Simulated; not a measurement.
Consider the redistribution: `CC[SiH2][AlH2]` + `F/C=C1/C[SiH2]1` → `CC[SiH2]F` + `[AlH2]/[CH]=C1/C[SiH2]1`.

Gas-phase electronic energies from the program, PBE0-D4/def2-TZVP geometries. CBS: MP2 limit from def2 TZ/QZ plus the TZ coupled-cluster correction, frozen cores. This one scheme is used for every species. Double bonds are as drawn, so ΔE can hold a change between cis and trans. DFT in def2-TZVPP. B3LYP here is the variant with VWN-RPA as its local correlation; programs differ in this. One conformer a species, not always the lowest.

**Question.** Is it downhill or uphill in electronic energy at CCSD(T)/CBS, and by how much? (Best estimate.)

**Answer.** The calculation gave: Downhill: ΔE = -2.33 eV.

**Question.** What do these levels give: PBE0-D4, B3LYP-D4, ωB97M-V, PBE, PBE0, B3LYP, SCS-MP2/def2-TZVPP, CCSD(T)/def2-TZVPP, HF/def2-QZVPP, SCS-MP2/def2-QZVPP, HF/CBS(def2), CCSD/CBS(def2)? (Best estimate.)

**Answer.** The program gave: PBE0-D4 -2.03, B3LYP-D4 -2.21, ωB97M-V -2.27, PBE -1.91, PBE0 -2.02, B3LYP -2.19, SCS-MP2/def2-TZVPP -2.42, CCSD(T)/def2-TZVPP -2.27, HF/def2-QZVPP -2.42, SCS-MP2/def2-QZVPP -2.46, HF/CBS(def2) -2.42, CCSD/CBS(def2) -2.35 eV.

Largest T1 diagnostic among the species: 0.013.

From PBE to PBE0 (25 % exact exchange), in def2-TZVPP and without D4, ΔE moves by −0.11 eV.

Wall-clock times of runs on species here (10 to 13 atoms): PBE0-D4/def2-TZVPP single point (4 runs), 2.2 to 3.6 s each on 2 to 4 threads; PBE0-D4/def2-TZVP vibrational analysis, 1.7 min on one NVIDIA H100 GPU, with 2 threads. They ran on various AMD EPYC, Arm Neoverse and Intel Xeon processors. The hosts and some GPUs were shared with other jobs. The program was a development build.
